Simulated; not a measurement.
Am10+, configuration [Xe] 4f14 5d9 5f4 6s2 6p2 (not the ground configuration).

All-electron calculation, non-relativistic Kohn-Sham, PBE, spin-polarised, spherical densities, point nucleus; open shells are filled with parallel spins first (spin-orbit coupling, left out, can overturn this in heavy ions); relativity is left out, which matters for an element this heavy. Program: a radial shooting solver on a logarithmic mesh with Libxc functionals.

Energy parts (eV):
| part | energy |
|---|---|
| total | -752958.54 |
| kinetic | 752821.41 |
| electron-nucleus | -1772999.18 |
| Hartree | 279545.63 |
| exchange-correlation | -12326.41 |

Orbitals (lengths in bohr, moments of r in powers of bohr; r(90%) holds 90 % of the orbital's charge):
1s up: occ. 1; eigenvalue (eV) -107543.2; r(90%) 0.0283; <r^4> 2.880e-07
1s down: occ. 1; eigenvalue (eV) -107543.0; r(90%) 0.0283; <r^4> 2.880e-07
2s up: occ. 1; eigenvalue (eV) -18904.85; r(90%) 0.102; <r^4> 0.00004482
2s down: occ. 1; eigenvalue (eV) -18904.46; r(90%) 0.102; <r^4> 0.00004482
2p up: occ. 3; eigenvalue (eV) -18315.84; r(90%) 0.0903; <r^4> 0.00002773
2p down: occ. 3; eigenvalue (eV) -18315.50; r(90%) 0.0903; <r^4> 0.00002773
3s up: occ. 1; eigenvalue (eV) -4931.444; r(90%) 0.240; <r^4> 0.001427
3s down: occ. 1; eigenvalue (eV) -4930.383; r(90%) 0.240; <r^4> 0.001427
3p up: occ. 3; eigenvalue (eV) -4641.374; r(90%) 0.233; <r^4> 0.001234
3p down: occ. 3; eigenvalue (eV) -4640.372; r(90%) 0.232; <r^4> 0.001233
3d up: occ. 5; eigenvalue (eV) -4099.509; r(90%) 0.208; <r^4> 0.0007818
3d down: occ. 5; eigenvalue (eV) -4098.658; r(90%) 0.208; <r^4> 0.0007816
4s up: occ. 1; eigenvalue (eV) -1379.991; r(90%) 0.498; <r^4> 0.02691
4s down: occ. 1; eigenvalue (eV) -1379.370; r(90%) 0.498; <r^4> 0.02687
4p up: occ. 3; eigenvalue (eV) -1244.570; r(90%) 0.502; <r^4> 0.02748
4p down: occ. 3; eigenvalue (eV) -1243.897; r(90%) 0.501; <r^4> 0.02742
4d up: occ. 5; eigenvalue (eV) -991.7306; r(90%) 0.506; <r^4> 0.02804
4d down: occ. 5; eigenvalue (eV) -990.9318; r(90%) 0.506; <r^4> 0.02796
4f up: occ. 7; eigenvalue (eV) -640.3430; r(90%) 0.504; <r^4> 0.02721
4f down: occ. 7; eigenvalue (eV) -639.2840; r(90%) 0.503; <r^4> 0.02707
5s up: occ. 1; eigenvalue (eV) -420.2315; r(90%) 0.998; <r^4> 0.4391
5s down: occ. 1; eigenvalue (eV) -415.8859; r(90%) 0.995; <r^4> 0.4352
5p up: occ. 3; eigenvalue (eV) -366.1443; r(90%) 1.04; <r^4> 0.5172
5p down: occ. 3; eigenvalue (eV) -361.6562; r(90%) 1.04; <r^4> 0.5121
5d up: occ. 5; eigenvalue (eV) -270.3863; r(90%) 1.15; <r^4> 0.7651
5d down: occ. 4; eigenvalue (eV) -265.6109; r(90%) 1.15; <r^4> 0.7567
5f up: occ. 4; eigenvalue (eV) -156.0238; r(90%) 1.47; <r^4> 1.945
5f down: occ. 0; eigenvalue (eV) -150.8496; r(90%) 1.47; <r^4> 1.958
6s up: occ. 1; eigenvalue (eV) -166.6517; r(90%) 1.94; <r^4> 6.364
6s down: occ. 1; eigenvalue (eV) -161.6558; r(90%) 1.96; <r^4> 6.578
6p up: occ. 2; eigenvalue (eV) -147.3715; r(90%) 2.07; <r^4> 8.179
6p down: occ. 0; eigenvalue (eV) -142.6587; r(90%) 2.10; <r^4> 8.548

The highest occupied level is 6p up at -147.37 eV. The configuration is held as typed, so some empty levels lie below it. The electron density at the nucleus is 6.197e+05 e/bohr^3. Summed over all electrons, <r^2> = 29.68 bohr^2, which gives a Langevin (diamagnetic) susceptibility term of -23.5 x 10^-6 cm^3/mol. The spin density at the nucleus is -2.757 e/bohr^3 (1s -0.411, 2s -0.525, 3s -1.023, 4s 0.273, 5s -3.611, 6s 2.539). Spin moment in Bohr magnetons: 7.

The calculation behind this took 0.22 s (wall time) on one thread (processor not recorded).
